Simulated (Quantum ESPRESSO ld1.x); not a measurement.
Question: The mean radii <r> (bohr) of the occupied orbitals of an atom or ion are listed with their occupations. Calculated with ld1.x of Quantum ESPRESSO 7.5: scalar-relativistic Kohn-Sham, LDA (Slater exchange, VWN5 correlation), spin-polarised, spherical densities, point nucleus.

orbital  occ.      <r>
1s up       1  0.01299
1s down     1  0.01299
2s up       1  0.05454
2s down     1  0.05454
2p up       3  0.05132
2p down     3  0.05131
3s up       1   0.1398
3s down     1   0.1398
3p up       3   0.1444
3p down     3   0.1443
3d up       5   0.1312
3d down     5   0.1312
4s up       1   0.2846
4s down     1   0.2847
4p up       3   0.3009
4p down     3   0.3010
4d up       5   0.3003
4d down     3   0.3004

Name the element and its charge. Open shells, if any, are filled with parallel spins first.

Answer: Z = 95, americium, charge +51: Am51+ in [Kr] 4d8. The 1s radius gives Z: for a bare nucleus <r> = (2 gamma + 1)/(2Z) with gamma = sqrt(1 - (Z/c)^2), 0.01285 bohr for Z = 95, and screening makes it slightly larger (0.01299 here). The occupations add up to 44, and the charge is Z minus that.

Time and hardware: the calculation behind this took 0.93 s (wall time) on one thread (processor not recorded).
